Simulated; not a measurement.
Relaxations of different proposals for one formula. [MgH3]−. Multiplicity 1 throughout.

Level of theory: frozen-core CCSD(T)/def2-TZVPD, restricted.

```tsv
	start	first stationary point	final structure	point group	ΔE (kcal/mol)
A	T-shaped	minimum	same bonds, trigonal planar	D3h	0.0
B	trigonal planar	minimum	same bonds, trigonal planar	D3h	0.0
C	pyramidal, angles summing to 284°	minimum	same bonds, trigonal planar	D3h	0.0
```

ΔE is the electronic energy of the final structure above the lowest one found. Bonds are judged by distance (1.2 times the sum of covalent radii, 1.32 for bridging hydrogen, 1.5 where pieces are held stiffly; atoms across a flat four-ring of two O, N, S or halogen bridges, and doubly bridged s-block atoms, are not joined). These are local relaxations, not a global search.
Frozen core orbitals: 1, fewer than the noble-gas cores hold.
